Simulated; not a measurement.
Basis sets compared for Cu(amdMe)(C3H6) (C7H15CuN2). The state is a singlet with charge 0. Geometry PBE-D4/def2-SVP. The program on 2 threads of AMD EPYC 7R13 on a shared host and a share (18 GiB) of an NVIDIA H100 80GB HBM3; times are rough, and most runs start from earlier orbitals.

```xyz
25

Cu   -0.264   -0.937    0.019
N    -0.667    0.499   -1.323
C    -1.104    0.798   -2.656
C    -0.312    1.435   -0.434
C    -0.349    2.912   -0.742
N     0.058    0.907    0.740
C     0.485    1.673    1.877
H    -1.989    1.480   -2.697
H    -1.401   -0.140   -3.167
H    -0.313    1.270   -3.292
H    -1.396    3.245   -0.905
H     0.202    3.127   -1.680
H     0.085    3.522    0.070
H     0.686    0.988    2.726
H    -0.276    2.408    2.239
H     1.429    2.247    1.705
C    -0.398   -2.908   -0.233
C     0.076   -2.607    1.059
C     1.524   -2.706    1.470
H     0.300   -3.227   -1.028
H    -1.458   -3.162   -0.402
H    -0.654   -2.605    1.891
H     1.806   -1.899    2.178
H     1.723   -3.672    1.985
H     2.207   -2.647    0.598
```

Single mean-field runs in def2-TZVP are fitted with def2-universal-jkfit. The restricted singlet is unstable towards broken spin symmetry in Hartree–Fock (as tested in another run); at PBE-D4/def2-SVP, PBE-D4/def2-TZVP, PBE0-D4/def2-SVP, PBE0-D4/def2-TZVP this wasn't settled.

Binding counts from free atoms (Cu doublet, N quartet, C triplet, H doublet) in the same basis, without a counterpoise term.

```tsv
level	functions	energy (Eh)	HOMO (eV)	LUMO (eV)	binding per atom (eV)	wall time
PBE-D4/def2-SVP	232	-2024.5708	-3.83	-1.11	4.27	2 s
PBE0-D4/def2-SVP	232	-2024.6124	-4.95	-0.21	4.18	1.8 s
```

Problem. Estimate the rows for PBE-D4/def2-TZVP (with forces), PBE0-D4/def2-TZVP.

Solution. 
| level | functions | energy (Eh) | HOMO (eV) | LUMO (eV) | binding per atom (eV) | wall time |
| --- | --- | --- | --- | --- | --- | --- |
| PBE-D4/def2-TZVP (with forces) | 414 | -2025.2347 | -4.02 | -1.27 | 4.20 | 3.4 s |
| PBE0-D4/def2-TZVP | 414 | -2025.2595 | -5.10 | -0.36 | 4.11 | 2.1 s |
